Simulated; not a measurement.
The numbers below are computed, except where a source is named.
All-electron atom: Fm99+ in 1s1.

Code: a radial shooting solver on a logarithmic mesh with Libxc functionals. Model: non-relativistic Kohn-Sham, LDA (Slater exchange, Perdew-Wang correlation), spin-unpolarised, spherical densities, point nucleus; relativity is left out, which matters for an element this heavy; without spin polarisation the odd electron is poorly described.

Energy parts (hartree):
part                      energy
total                 -4990.1930
kinetic                4990.0606
electron-nucleus      -9990.0545
Hartree                  31.2133
exchange-correlation    -21.4124

Orbitals (lengths in bohr, moments of r in powers of bohr; r(max) is where P^2 peaks; r(90%) holds 90 % of the orbital's charge):
orbital,occ.,eigenvalue (hartree),r(max),r(90%),<r^4>,<r>
1s,1,-4966.073,0.01001,0.0267,2.264e-07,0.01502

The highest occupied level is 1s at -135134 eV. The electron density at the nucleus is 3.177e+05 e/bohr^3. Summed over all electrons, <r^2> = 0.0003008 bohr^2, which gives a Langevin (diamagnetic) susceptibility term of -0.000238 x 10^-6 cm^3/mol. The density falls to 0.001 e/bohr^3 at r = 0.10 bohr. For comparison, the ionisation energy in NIST's Atomic Spectra Database is 160808 eV (theoretical). In exact Kohn-Sham theory the highest level is minus the ionisation energy, but local and semilocal functionals leave it too shallow, through self-interaction and a potential that decays too fast; potentials with the right tail come closer. Virial ratio -V/T = 2.00003.

Timing: the run behind this needed 0.01 s (wall time) on one thread (processor not recorded).
